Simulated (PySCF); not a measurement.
C5H5ClN (doublet state).
Structure used (GFN2-xTB), in Å, numbered top down from 1:
```xyz
12
C5H5ClN angstrom
C     -0.9497    1.4023    0.3305
C     -0.6600    0.1125    0.1659
C     -1.5177   -0.7425   -0.5629
N     -2.2060   -1.4573   -1.1377
C      0.6292   -0.5297    0.6530
C      1.5482   -0.6190   -0.5043
Cl     2.3834    0.7678   -1.0008
H     -0.2993    2.0551    0.8874
H     -1.8420    1.8386   -0.0857
H      0.4260   -1.5318    1.0357
H      1.0567    0.0897    1.4428
H      1.4324   -1.3864   -1.2499
```

The hyperfine couplings belong to this conformer and change with its torsions.

The species is `C=C(C#N)C[CH]Cl` [radical].

Theory: UKS B3LYP, pcH-1 on C Cl H N, non-relativistic, mean-field spin-orbit, GIAO in PySCF. One conformer (not necessarily the lowest) at the GFN2-xTB geometry, without solvent, vibrations or thermal averaging. Couplings are sensitive to structure, and on GFN2-xTB geometries they can be far from those on DFT ones. Stability of the SCF solution: not tested.

(1) Give the principal g shifts and their parts.

(2) What effective moment and Curie constant follow for a powder?

(3) At 9.457 GHz, how far is the centre of the isotropic spectrum from where a free electron (g = 2.002319) resonates?

(4) In a frozen sample, at which fields do the three g values resonate at 9.5, 34, 94 and 263 GHz (hyperfine left aside), and which band first spreads them over more than twice a line width of 1.0 mT?

## Answers

(1) 
```json
{"Δg (ppt)": "relativistic mass correction", "1": "-0.18", "2": "-0.18", "3": "-0.18"}
{"Δg (ppt)": "gauge correction", "1": "0.00", "2": "0.03", "3": "0.03"}
{"Δg (ppt)": "orbital Zeeman/spin–orbit", "1": "-0.51", "2": "5.20", "3": "6.95"}
{"Δg (ppt)": "total", "1": "-0.69", "2": "5.05", "3": "6.80"}
```

So g = 2.00163, 2.00737, 2.00912 and g_iso = 2.00604; the tensor is rhombic: the two nearest values differ by 23 % of g3 − g1. 

(2) With the mean of g² = 4.0242 and S(S+1) = 0.75: μ_eff = √(⟨g²⟩S(S+1)) = 1.737 μB and χT = 0.12505·⟨g²⟩·S(S+1) = 0.377 cm³ K/mol (cgs; spin-Hamiltonian part alone).

(3) B = hν/(g μB) with μB/h = 13.99624 MHz/mT gives 337.45 mT for the free electron and 336.82 mT at g_iso, 0.63 mT lower.

(4) 
```
band    GHz  B(g3) mT  B(g2) mT  B(g1) mT  spread mT
   X    9.5    337.84    338.13    339.10       1.26
   Q   34.0   1209.10   1210.15   1213.62       4.52
   W   94.0   3342.81   3345.72   3355.31      12.51
   J  263.0   9352.74   9360.90   9387.73      34.99
```

The spread grows in proportion to the frequency. Q band is the first where it exceeds 2.0 mT.

The Mulliken spin populations are largest on C6 (+0.91), Cl7 (+0.09) and C5 (-0.06). No atom but C6 exceeds +0.15. The angles at C6 add up to 356.0°, so it is nearly planar; its axial dipolar tensor and the negative coupling of its proton fit spin in a p orbital normal to that plane.

The HOMO–LUMO gaps are 4.40 eV among the α and 5.34 eV among the β orbitals.

The PySCF run behind this (12 atoms in its input) took 1.7 min of wall time on one thread of Intel Xeon Platinum 8259CL, with a peak memory of 0.92 GiB. The host was shared with other jobs.
